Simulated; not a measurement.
All-electron atom: Rn1.75+ in [Hg] 6p(up 2.25, down 2) (fractional occupations, a model configuration). Calculated with a radial shooting solver on a logarithmic mesh with Libxc functionals: scalar-relativistic Kohn-Sham, PBE, spin-polarised, spherical densities, finite nucleus; Fermi nuclear charge, rms radius 5.6915 fm.

Radial electron density D(r) = 4 pi r^2 rho(r):

```
   r/bohr * D(r) (the largest magnitude, 165, reaches the edge; | marks zero)
 0.001432 |       *
 0.001667 |         *
  0.00194 |           *
 0.002241 |              *
 0.002608 |                 *
 0.003037 |                    *
 0.003535 |                       *
 0.004083 |                          *
 0.004753 |                              *
 0.005533 |                                 *
  0.00639 |                                    *
 0.007439 |                                      *
  0.00866 |                                       *
  0.01008 |                                        *
  0.01164 |                                       *
  0.01356 |                                     *
  0.01578 |                                    *
  0.01822 |                                   *
  0.02122 |                                   *
   0.0247 |                                     *
  0.02875 |                                          *
  0.03321 |                                               *
  0.03866 |                                                    *
    0.045 |                                                      *
  0.05198 |                                                     *
  0.06051 |                                                 *
  0.07044 |                                             *
    0.082 |                                          *
  0.09471 |                                            *
   0.1103 |                                                *
   0.1284 |                                                   *
   0.1482 |                                                 *
   0.1726 |                                         *
   0.2009 |                                *
   0.2339 |                             *
   0.2701 |                                *
   0.3144 |                                   *
    0.366 |                                 *
   0.4227 |                           *
   0.4921 |                  *
   0.5729 |             *
    0.667 |          *
   0.7703 |         *
   0.8967 |        *
    1.044 |      *
    1.206 |    *
    1.404 |  *
    1.634 | *
    1.902 | *
    2.197 |*
    2.557 |*
    2.977 *
    3.438 *
    4.003 *
     4.66 *
    5.425 *
    6.265 *
    7.294 *
```

D(r) has 4 maxima, at r = 0.00976, 0.0465, 0.129, 0.327 bohr, and minima at 0.0191, 0.0827, 0.232 bohr, inside which lie 1.85, 10.95, 30.06 electrons.

Time and hardware: the run behind this took 0.28 s of wall time on one thread (processor not recorded).
